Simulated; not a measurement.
Reactions of `C[SiH](F)SS`.

Computed with an electronic-structure code on PBE0-D4/def2-TZVP structures; ΔE is electronic, products minus reactants. CBS: MP2 limit from def2 TZ/QZ plus the TZ coupled-cluster correction, frozen cores. This one scheme is used for every species. No spin–orbit coupling; open shells (•) take unrestricted orbitals. Each species was taken in one conformer, which may not be the lowest. Close contacts that the SMILES don't draw, and that count in the energies: S···B 2.08 Å in `CB(C)SS`.

| reaction | HF/CBS(def2) (kJ/mol) | CCSD/CBS(def2) (kJ/mol) | CCSD(T)/CBS(def2) (kJ/mol) |
| --- | --- | --- | --- |
| `C[SiH](F)SS` + H₂ → `F[SiH2]SS` + CH₄ | -32 | -15 | -12 |
| `C[SiH](F)SS` + `BNCO` → `BNC(C)O` + `F[SiH2]SS` | 38 | 37 | 36 |
| `C[SiH](F)SS` + `[OH][AlH2]` → `C[SiH](F)[O][AlH2]` + `SS` | -104 | -76 | -71 |
| `C[SiH](F)SS` + `CB(C)O` → `C[SiH](O)F` + `CB(C)SS` | 72 | 43 | 36 |
| `C[SiH](F)SS` → `[SH]`• + `C[SiH](F)[S]`• | 128 | 262 | 278 |

Largest T1 diagnostic: 0.013, for `C[SiH](F)[S]`•.

Wall times of runs on species here: PBE0-D4/def2-TZVP vibrational analysis (12 runs), 0.15 s to 4.8 min each. They ran on 2 to 4 threads of various AMD EPYC, Arm Neoverse and Intel Xeon processors (where recorded). Some shared hosts; development build.
